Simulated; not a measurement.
Vertical singlet–triplet gap (eV) of eight silicon and germanium compounds: PBE beside CAM-B3LYP, computed with an electronic-structure code for isolated molecules in the bases named; differences from unrounded values. The eight are the first of their class met in an unordered collection, after screening for sound electronic states; none was chosen by its value. Functionals give these values as differences of separate SCF runs (ΔSCF), EOM-CCSD as a root; each molecule has one DFT geometry for both levels.

```csv
molecule,basis,CAM-B3LYP,PBE,difference
"Si(F)(Me)(NH2)2 (CH7FN2Si), SMILES F[Si](C)(N)N",def2-SVPD,6.50,5.91,-0.59
"CH11NOSi3, SMILES [SiH2](O[Si@@H](C)[SiH3])N",def2-SVPD,6.14,5.45,-0.68
"CH₈FN₃Si, SMILES N[Si](N)(N)CF",def2-SVPD,6.42,5.50,-0.92
"C2H10ClNSi2, SMILES CN[Si@@H](Cl)C[SiH3]",def2-SVPD,6.24,5.70,-0.54
"Si(H)2(OH)(SMe) (CH6OSSi), SMILES CS[SiH2]O",def2-SVPD,5.29,4.83,-0.45
"C3H9ClOSi, SMILES CC(C)([SiH2]Cl)O",def2-SVPD,6.29,5.44,-0.84
"silylmethoxysilane (CH8OSi2), SMILES [SiH3]CO[SiH3]",def2-TZVPD,6.26,5.39,-0.87
"CH₈FNSi₂, SMILES [SiH2]([SiH2]F)CN",def2-TZVPD,5.19,4.37,-0.82
```

PBE lies below CAM-B3LYP in 8 and above it in 0 of the eight; the mean signed difference is -0.71 and the largest -0.92 eV.
